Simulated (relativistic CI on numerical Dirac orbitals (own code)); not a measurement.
# No XCIII: sensitivity of the levels to the model

Base calculation: Dirac-Coulomb-Breit CI, KLI orbitals optimised for each configuration, model QED (radiative potential, 1s self-energy scaled to tabulated hydrogen-like ionisation energies), unscaled Slater integrals.

CI space (outside the closed core 1s2): 2s2 2p6, 2s2 2p5 3s, 2s2 2p5 3p, 2s2 2p5 3d, 2s 2p6 3s, 2s 2p6 3p, 2s2 2p5 4s, 2s 2p6 3d, 2s2 2p5 4p, 2s2 2p5 4d, 2s2 2p5 4f, 2s2 2p4 3s2, 2s2 2p4 3s 3p, 2s2 2p5 5s, 2s2 2p4 3s 3d, 2s2 2p5 5p, 2s2 2p4 3p2, 2s2 2p5 5d, 2s2 2p5 5f, 2s2 2p5 5g, 2s2 2p4 3p 3d, 2s 2p6 4s, 2s 2p5 3s2, 2s2 2p4 3d2, 2s 2p6 4p, 2s 2p6 4d, 2s 2p6 4f, 2s 2p5 3s 3p, 2s 2p5 3s 3d, 2s 2p5 3p2, 2s 2p5 3p 3d, 2s 2p6 5s, 2s 2p6 5p, 2s 2p6 5d, 2s 2p6 5f, 2s 2p6 5g. Levels of other configurations are missing.

The lowest level and the first level of each name with at least 55 % of one term (blank where a level has no safe partner in the second run):

| Level | Base (eV) | Shift (eV) |
| --- | --- | --- |
| 2s2 2p6 1S_0 | 0.0 | 0.0 |
| 2s2 2p5 3s 3P°_2 | 15573.1 | -0.7 |
| 2s2 2p5 3s 1P°_1 | 15587.4 | -0.7 |
| 2s2 2p5 3p 3D_3 | 17689.1 | -1.2 |
| 2s2 2p5 3p 1P_1 | 17690.9 | -0.9 |
| 2s2 2p5 3p 3P_2 | 17711.1 | -1.2 |
| 2s2 2p5 3p 1S_0 | 17803.4 | +0.4 |
| 2s2 2p5 3d 3P°_0 | 17930.9 | -1.0 |
| 2s2 2p5 3d 3P°_1 | 17943.9 | -1.1 |
| 2s2 2p5 3d 3F°_4 | 18311.2 | -1.6 |
| 2s2 2p5 3d 3D°_3 | 18338.7 | -1.5 |
| 2s2 2p5 3d 1P°_1 | 18377.9 | -1.1 |
| 2s2 2p5 3s 3P°_0 | 22180.8 | -0.9 |
| 2s2 2p5 3s 3P°_1 | 22183.2 | -1.6 |

At this charge energies of transitions that change n are usually good to better than 1 %, and those within a shell (Δn = 0) to a few per cent.

Q: One thing was changed in a second run, which moved the levels as shown. Which?
A. Breit term removed
B. configuration mixing switched off
C. QED terms removed

A: B. Configuration mixing switched off. Without mixing, levels that were pushed by configurations of the same parity and J return to their single-configuration places.

LS names give the leading component of a level, which can be under half, so a name can repeat, a term be missing and a line seem to break the LS rules.

Run times: of two timed runs behind this, the shorter needed 4.3 s of wall time and the longer 4.4 s, on one thread (processor not recorded).
